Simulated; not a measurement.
Results of a calculation; reference values are marked as such.
The erbium ion Er2+, configuration [Xe] 4f12.

Code: a radial shooting solver on a logarithmic mesh with Libxc functionals. Model: scalar-relativistic Kohn-Sham, XLYP, spin-polarised, spherical densities, finite nucleus; open shells are filled with parallel spins first (spin-orbit coupling, left out, can overturn this in heavy ions); Fermi nuclear charge, rms radius 5.2516 fm.

Energy parts (eV):
| part | energy |
|---|---|
| total | -356090.30 |
| kinetic | 386001.34 |
| electron-nucleus | -872863.11 |
| Hartree | 138363.88 |
| exchange-correlation | -7592.41 |

Orbitals (lengths in bohr, moments of r in powers of bohr):
orbital  occ.  eigenvalue (eV)      <r^2>   <1/r>
1s up       1        -57386.86  0.0005679   77.55
1s down     1        -57386.86  0.0005679   77.55
2s up       1        -9653.078   0.008834   18.05
2s down     1        -9653.057   0.008834   18.05
2p up       3        -8540.769   0.007185   16.68
2p down     3        -8540.753   0.007185   16.68
3s up       1        -2174.040    0.05804   6.657
3s down     1        -2173.199    0.05802   6.658
3p up       3        -1835.601    0.05843   6.219
3p down     3        -1834.762    0.05840   6.221
3d up       5        -1411.522    0.04875   5.895
3d down     5        -1410.881    0.04871   5.897
4s up       1        -440.8231     0.2915   2.811
4s down     1        -439.0142     0.2916   2.811
4p up       3        -329.4975     0.3307   2.572
4p down     3        -327.7203     0.3308   2.571
4d up       5        -180.3271     0.3957   2.271
4d down     5        -178.5895     0.3963   2.269
5s up       1         -66.6051      1.758   1.061
5s down     1         -65.7811      1.774   1.055
5p up       3         -40.9453      2.510  0.8787
5p down     3         -40.3593      2.542  0.8724
4f up       7         -18.0622     0.9033   1.655
4f down     5         -16.5653     0.9573   1.637

The highest occupied level is 4f down at -16.565 eV. The density falls to 0.001 e/bohr^3 at r = 3.37 bohr. Summed over all electrons, <r^2> = 37.34 bohr^2, which gives a Langevin (diamagnetic) susceptibility term of -29.6 x 10^-6 cm^3/mol. Spin moment in Bohr magnetons: 2. The electron density at the nucleus is 9.202e+05 e/bohr^3 (large components only). For comparison, the ionisation energy in NIST's Atomic Spectra Database is 22.70 eV (semi-empirical). In exact Kohn-Sham theory the highest level is minus the ionisation energy, but local and semilocal functionals leave it too shallow, through self-interaction and a potential that decays too fast; potentials with the right tail come closer.

Time and hardware: the run behind this needed 0.29 s of wall time on one thread (processor not recorded).
